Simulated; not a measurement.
Isolated molecules relaxed with PBE0-D4/def2-TZVP; ΔE leaves out vibrations. CCSD(T)/CBS adds triple-zeta CCSD(T) − MP2 to the extrapolated MP2 energy (def2 sets, frozen cores). This one scheme is used for every species. DFT in def2-TZVPP. B3LYP here is the variant with VWN-RPA as its local correlation; programs differ in this. For Br outer-core shells are correlated without core-valence functions, which leaves a few kJ/mol of doubt a bond. Scalar relativity is left out up to krypton. One conformer a species, not always the lowest.

`C[SiH](F)Br` + `O=CO` → `O=CO[SiH](F)Br` + CH₄  (ligand exchange at the Si–C bond)

CCSD(T)/CBS gives -20.2 kcal/mol.

**Question.** Another level gave -19.1 kcal/mol. Which?
A. CCSD/def2-TZVPP
B. B3LYP/def2-TZVPP
C. PBE/def2-TZVPP
D. PBE0-D4/def2-TZVPP

**Answer.** B. B3LYP -19.1, CCSD/def2-TZVPP -20.3, PBE0-D4 -17.6, PBE -16.2 kcal/mol.

Largest T1 diagnostic among the species: 0.016.

From PBE to PBE0 (25 % exact exchange), in def2-TZVPP and without D4, ΔE moves by −0.8 kcal/mol. In def2-TZVPP, CCSD(T) changes the Hartree–Fock value by +1.6 kcal/mol (the triples alone add +0.1 kcal/mol) and MP2 changes it by +1.3 kcal/mol.

CCSD(T)/CBS has its own doubt, a few kJ/mol and more with outer-core shells, so smaller differences from it don't rank the levels.

Wall-clock times of runs on species here (5 to 8 atoms): PBE0-D4/def2-TZVPP single point (4 runs), 0.25 to 4.2 s each; PBE0-D4/def2-TZVP vibrational analysis (3 runs), 1.7 s to 1.7 min each. They ran on 2 to 4 threads of various AMD EPYC, Arm Neoverse and Intel Xeon processors (where recorded). Some hosts were shared with other jobs. The program was a development build.
